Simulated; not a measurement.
Input:

Input:
```yaml
crystal:
  periodic: [false, false, false]
  atoms:
    - {symbol: B, position_ang: [-0.00000000, -0.00000000, -0.20551333]}
    - {symbol: H, position_ang: [0.00000000, 0.00000000, 1.02756663]}
basis:
  gaussian:
    orbitals: def2-TZVP
hamiltonian:
  xc: b3lyp
  dispersion: d3bj
phonons: {temperatures: {t_min: 298.15, t_max: 298.15, t_step: 100}}
```

Q: Which total energy does the run end on?

A: -25.30003 Eh (B3LYP-D3(BJ)/def2-TZVP). The basis has 37 functions.
